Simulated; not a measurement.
Reactions of ClFGeH$_{4}$OSi, SMILES `[OH][GeH]([F])[SiH2]Cl`.

Program: an electronic-structure code. Geometries: PBE0-D4/def2-TZVP. ΔE: electronic, gas phase. CCSD(T)/CBS adds triple-zeta CCSD(T) − MP2 to the extrapolated MP2 energy (def2 sets, frozen cores). For Ge outer-core shells are correlated without core-valence functions, which leaves a few kJ/mol of doubt a bond. Scalar relativity is left out up to krypton. Each species was taken in one conformer, which may not be the lowest.

Task: Order these by ΔE at CCSD(T)/CBS, lowest first. (Best estimate.)
A. `[OH][GeH]([F])[SiH2]Cl` + `[NH2][GeH2][NH2]` → `[NH2][GeH2][SiH2]Cl` + `[NH2][GeH]([OH])[F]`
B. `[OH][GeH]([F])[SiH2]Cl` + `CBC` → `[F][GeH2][SiH2]Cl` + `CBCO`
C. `[OH][GeH]([F])[SiH2]Cl` + `[SiH3]S` → `[SiH3]S[SiH2]Cl` + `[OH][GeH2][F]`
D. `[OH][GeH]([F])[SiH2]Cl` + `NCF` → `FCN[SiH2]Cl` + `[OH][GeH2][F]`
E. `[OH][GeH]([F])[SiH2]Cl` + `CNC` → `CNC[SiH2]Cl` + `[OH][GeH2][F]`
F. `[OH][GeH]([F])[SiH2]Cl` + `C=CS[SiH3]` → `[OH][GeH]([F])[S][SiH3]` + `C=C[SiH2]Cl`
G. `[OH][GeH]([F])[SiH2]Cl` + `FB1CO1` → `FB1OC1[SiH2]Cl` + `[OH][GeH2][F]`

Result: F (-102.8 kJ/mol), C (-62.7 kJ/mol), D (-46.6 kJ/mol), A (-16.7 kJ/mol), G (+7.2 kJ/mol), E (+17.5 kJ/mol), B (+148.5 kJ/mol).

Largest T1 diagnostic: 0.014, for `FB1CO1`.

Wall times of runs on species here (6 to 13 atoms): PBE0-D4/def2-TZVP relaxation (19 runs), 7.5 s to 1.8 min each; PBE0-D4/def2-TZVP vibrational analysis (13 runs), 24 s to 3.6 min each. They ran on 2 to 4 threads of various AMD EPYC, Arm Neoverse and Intel Xeon processors (where recorded). Some hosts were shared, so the times are rough. The program was a development build.
